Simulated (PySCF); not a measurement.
Al(F)2(OH)(NH3) (AlF2H4NO), SMILES N.[F][Al]([OH])[F] (of its parts, which are bonded in the computed structure), neutral, multiplicity 1.

Geometry: r2SCAN-D4/def2-SVP. Other conformers were not sampled.

Two levels are set side by side: PBE/def2-TZVP (PySCF) and PBE0/def2-TZVP (PySCF). Same geometry, gas phase. Differences are taken from unrounded values.

```csv
quantity,PBE0,PBE,PBE minus PBE0
orbital gap (eV),8.28,5.65,-2.62
highest occupied level (eV),-8.52,-6.75,1.77
lowest empty level (eV),-0.24,-1.09,-0.85
dipole moment (D),4.92,4.88,-0.04
mean polarisability (bohr³),32.9,35.4,2.5
```

PBE's occupied levels lie high since its potential decays too fast outside the molecule; exact exchange lowers them and widens the gap. PBE's more diffuse valence density responds more strongly to a field. Differences between two approximate levels are no errors against the true value.

Rough cost on one machine, each run with all the roots and properties that it gave: PBE0 against PBE within a factor of 2.
